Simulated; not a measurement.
Two isomers of CH4AlNO: A = `N=[C](O)[AlH2]`, B = `N=C[O][AlH2]`.

Calculated with an electronic-structure code (gas phase, PBE0-D4/def2-TZVP geometries, no zero-point term in ΔE). CCSD(T)/CBS is the MP2 limit (def2-TZVPP, def2-QZVPP) plus CCSD(T) − MP2 in def2-TZVPP, frozen cores. Functionals use def2-TZVPP. B3LYP here is the variant with VWN-RPA as its local correlation; programs differ in this. Each species was taken in one conformer, which may not be the lowest.

Problem. Which is lower in electronic energy at CCSD(T)/CBS, and by how much? (Best estimate.)

Solution. The calculation gave: B, by 29.9 kcal/mol.

Problem. Give E(B) − E(A) in kcal/mol with BLYP-D4, B2PLYP, B3LYP-D4, PBE0-D4, CCSD/def2-TZVPP, r2SCAN-D4, MP2/def2-TZVPP. (An estimate is asked.)

Solution. Computed: BLYP-D4 -29.4, B2PLYP -30.8, B3LYP-D4 -30.3, PBE0-D4 -28.3, CCSD/def2-TZVPP -30.9, r2SCAN-D4 -29.9, MP2/def2-TZVPP -30.8. None reverses the order clearly.

Problem. Does the order hold for the free energy at 298.15 K (harmonic terms from PBE0-D4)? (Estimate.)

Solution. The program gave: Yes: G(B) − G(A) = -30.3 kcal/mol, for one conformer each. Modes under 60 cm⁻¹, often nearly free rotors, make the harmonic entropy too high.

Largest T1 diagnostic: 0.015.

Leaving LDA and LC-ωPBE aside and taking each functional with its dispersion term where it has one, the values, not all of them listed here, spread over 4.9 kcal/mol, from BHLYP-D4 to revPBE-D4. At CCSD(T), def2-SVP lies −1.2 kcal/mol from the extrapolated value and def2-TZVPP −0.4 kcal/mol.

Wall-clock times of runs on species here (8 atoms): revPBE-D4/def2-TZVPP single point (2 runs), 2 to 2.1 s each; PBE-D4/def2-TZVPP single point (2 runs), 2.5 to 2.6 s each; r2SCAN-D4/def2-TZVPP single point (2 runs), 4.9 to 5.5 s each; PBE0-D4/def2-TZVP vibrational analysis (2 runs), 99 s each. They ran on 2 threads of Arm Neoverse V1. The hosts were shared, so the times are rough. The program was a development build.
